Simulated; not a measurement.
Ideal-gas functions of `B[C]1=[CH][InH]1` at 600 K and 1 bar, from a frequency run at PBE0-D4/def2-TZVP.

Molar mass 153.68 g/mol, point group Cs (symmetry number 1), electronic degeneracy 1, moments of inertia 62.022, 174.232, 232.041 u Å². Harmonic wavenumbers (cm⁻¹, unscaled): 135, 162, 247, 315, 439, 621, 707, 806, 830, 874, 1042, 1142, 1241, 2002, 2070, 2493, 2553, 3446.

Use S(trans) = R[1.5 ln M + 2.5 ln T − 1.1517]; rotational temperatures θ = 24.2544 K / I; S(rot) = R[ln(√π/σ · √(T³/θAθBθC)) + 1.5]; for each mode x = 1.438777 ν̃/T, S = R[x/(eˣ − 1) − ln(1 − e⁻ˣ)] and H = RT x/(eˣ − 1); 1 cm⁻¹ = 0.0119627 kJ/mol; R = 8.31446 J/(mol·K).

Problem. By hand: the entropy, in J/(mol·K).

Solution. Translation 186.2. Rotation: θ = 0.3911, 0.1392, 0.1045 K, giving 118.5. Vibration, mode by mode: 17.73, 16.23, 12.79, 10.84, 8.26, 5.73, 4.85, 4.02, 3.84, 3.53, 2.57, 2.13, 1.77, 0.40, 0.35, 0.15, 0.13, 0.02, in all 95.3. Electronic 0.0. Sum 400.0 J/(mol·K).

Problem. By hand: H − E and G − E in kJ/mol, counted from the electronic energy.

Solution. Zero-point energy ½ × 21125 × 0.0119627 = 126.4; thermal vibration 30.2; translation, rotation and pV give 4 RT = 20.0. H − E = 176.6 kJ/mol, and G − E = 176.6 − 600 × 400.0/1000 = -63.4 kJ/mol.

Vibration gives 24 % of the entropy, 17.7 J/(mol·K) of it from the mode under 150 cm⁻¹: soft modes count most, and the harmonic formula is weakest for them.

Wall-clock times of runs on this molecule (8 atoms): PBE0-D4/def2-TZVP relaxation, 45 s; PBE0-D4/def2-TZVP vibrational analysis, 2.8 min. They ran on 2 threads of Arm Neoverse V1. The hosts were shared with other jobs. The program was a development build.
